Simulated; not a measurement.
Values are calculated unless marked as measured or tabulated.
Ionisation ladder of manganese, from Mn I to Mn VII. Each ion is in the ground configuration listed by NIST, and IE = E(next ion) - E(this ion). Code: a radial shooting solver on a logarithmic mesh with Libxc functionals. Model: Dirac Kohn-Sham, LDA (Slater exchange, Perdew-Wang correlation), spin-unpolarised, spherical densities, finite nucleus; open shells fill j = l - 1/2 first; Fermi nuclear charge, rms radius 3.7057 fm.

species	configuration	E (hartree)	IE, Delta-SCF (eV)	IE, NIST (eV)	kind	error (eV)
Mn I	[Ar] 3d5 4s2	-1156.16686	8.642	7.434	exp.	+1.208
Mn II	[Ar] 3d5 4s1	-1155.84927	15.863	15.640	exp.	+0.223
Mn III	[Ar] 3d5	-1155.26631	32.722	33.67	exp.	-0.946
Mn IV	[Ar] 3d4	-1154.06379	51.098	51.2	semi-emp.	-0.112
Mn V	[Ar] 3d3	-1152.18598	71.798	72.4	semi-emp.	-0.612
Mn VI	[Ar] 3d2	-1149.54744	94.660	95.60	exp.	-0.944
Mn VII	[Ar] 3d1	-1146.06875	119.50	119.20	exp.	+0.3

Reference values: NIST Atomic Spectra Database (exp. = measured, semi-emp. = semi-empirical, theory = theoretical value adopted there). Errors are taken from the NIST values before rounding. The ionisation energy per charge of the ion left behind rises most, in proportion, at Mn III ([Ar] 3d5), from 7.932 to 10.907 eV. Against the entries that are not theoretical the mean signed error is +1.9 % and the largest +16.3 %. Spin polarisation and multiplet splitting are left out, so open shells lie too high by an amount that depends on their filling.

Beside tabulated values, note that spin-unpolarised runs miss the spin-polarisation part of the exchange energy of open shells.

Cost: 8 timed runs behind this took 0.06 to 2.7 s of wall time each (median 0.07 s), on one thread (processor not recorded).
